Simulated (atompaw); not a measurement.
Cutoff test, gold (Au), PAW (atompaw)

```
Element                 : Au
Generator               : atompaw 4.2.0.5
Type                    : PAW
Functional              : PBE
Relativity              : scalar-relativistic
Frozen core             : [Kr] 4d10
Valence charge          : 33
Reference configuration : 4f14 5s2 5p6 5d10 6s1 6p0
Partial waves           : 5s (bound); 6s (bound); 5p (bound); 6p (bound, empty); 5d (bound); 5d channel at 0.7 Ry; 4f (bound); 4f channel at -4.5 Ry
Local potential         : troulliermartins scheme with l = 4 at 1 Ry, radius 2.20 bohr
Core correction         : smooth core density matched at 1.30 bohr
Augmentation charge     : sinc compensation charge, radius 1.75 bohr; PAW radius 2.25 bohr; waves and projectors: bloechl
```

The pseudo-atom Hamiltonian at the reference potential is diagonalised in spherical Bessel functions j_l(qr) that vanish at 20 bohr, with q² up to the cutoff. All-electron valence levels (Ry): 5s -7.9650, 6s -0.4235, 5p -4.3939, 6p -0.0566, 5d -0.5055, 4f -5.9623.

How do the lowest levels (Ry) of each channel move with the cutoff, and are there ghosts?

| cutoff (Ry) | s #1 | s #2 | s #3 | p #1 | p #2 | d #1 | f #1 | f #2 | Σ f·Δε (mRy) |
| --- | --- | --- | --- | --- | --- | --- | --- | --- | --- |
| 8 | -7.2780 | -0.3125 | 0.0183 | -3.2079 | -0.0139 | 0.0222 | -5.4927 | 0.1146 | 20452.6 |
| 12 | -7.7843 | -0.3814 | 0.0131 | -3.9063 | -0.0302 | -0.1865 | -5.7992 | 0.1146 | 8803.1 |
| 21 | -7.9608 | -0.4212 | 0.0102 | -4.3462 | -0.0508 | -0.4566 | -5.9161 | 0.1146 | 1432.4 |
| 30 | -7.9639 | -0.4230 | 0.0101 | -4.3924 | -0.0561 | -0.5005 | -5.9406 | 0.1145 | 365.9 |
| 45 | -7.9647 | -0.4234 | 0.0101 | -4.3937 | -0.0565 | -0.5054 | -5.9569 | 0.1145 | 77.9 |
| 55 | -7.9649 | -0.4235 | 0.0101 | -4.3938 | -0.0565 | -0.5054 | -5.9606 | 0.1145 | 25.7 |
| 80 | -7.9650 | -0.4235 | 0.0101 | -4.3939 | -0.0565 | -0.5055 | -5.9623 | 0.1145 | 0.6 |
| 100 | -7.9650 | -0.4235 | 0.0101 | -4.3939 | -0.0565 | -0.5055 | -5.9623 | 0.1145 | 0.0 |
| 400 | -7.9650 | -0.4235 | 0.0101 | -4.3939 | -0.0565 | -0.5055 | -5.9623 | 0.1145 | 0.0 |

Result: no extra level below or beside the all-electron valence levels (s, p, d, f tested); 10 mRy is reached at 70 Ry and 1 mRy at 80 Ry.

The atompaw run behind this took 10 s of wall time on one thread (processor not recorded).
